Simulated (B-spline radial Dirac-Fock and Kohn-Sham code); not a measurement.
**Two-hole binding energies of Md**

System: the Md atom, configuration [Rn] 5f13 7s2.

Calculated with a B-spline atomic structure program, using Dirac-Fock energy differences between relaxed states, corrected for Breit and QED terms. U is the two-hole binding energy less the two single-hole energies, the effective repulsion of the holes after relaxation. Each two-hole energy is an average over J within one jj subconfiguration.

```tsv
holes	E(a) (eV)	E(b) (eV)	E(ab) (eV)	U (eV)
2s⁻¹ 2p1/2⁻¹	28401.1	27441.9	56212.2	369.1
2p1/2⁻²	27441.9	27441.9	55399.1	515.2
2s⁻¹ 2p3/2⁻¹	28401.1	21359.4	50071.7	311.2
2s⁻¹ 3d3/2⁻¹	28401.1	4895.5	33450.1	153.5
2s⁻¹ 3d5/2⁻¹	28401.1	4622.7	33166.7	142.9
2p1/2⁻¹ 3p3/2⁻¹	27441.9	5566.4	33150.9	142.5
2p1/2⁻¹ 3d5/2⁻¹	27441.9	4622.7	32211.4	146.8
2p3/2⁻¹ 3s⁻¹	21359.4	7450.4	28953.5	143.7
2p3/2⁻¹ 3p1/2⁻¹	21359.4	7012.8	?	?
2p3/2⁻¹ 3d5/2⁻¹	21359.4	4622.7	26122.1	140.0
3p1/2⁻²	7012.8	7012.8	14145.2	119.5
3p3/2⁻²	5566.4	5566.4	11223.9	91.1
3d3/2⁻²	4895.5	4895.5	9903.2	112.3
4d3/2⁻¹ 4d5/2⁻¹	1113.7	1043.5	2194.5	37.3
```

Task: Give the missing two-hole energy and U.

Result: E(ab) = 28531.9 eV and U = 159.7 eV.
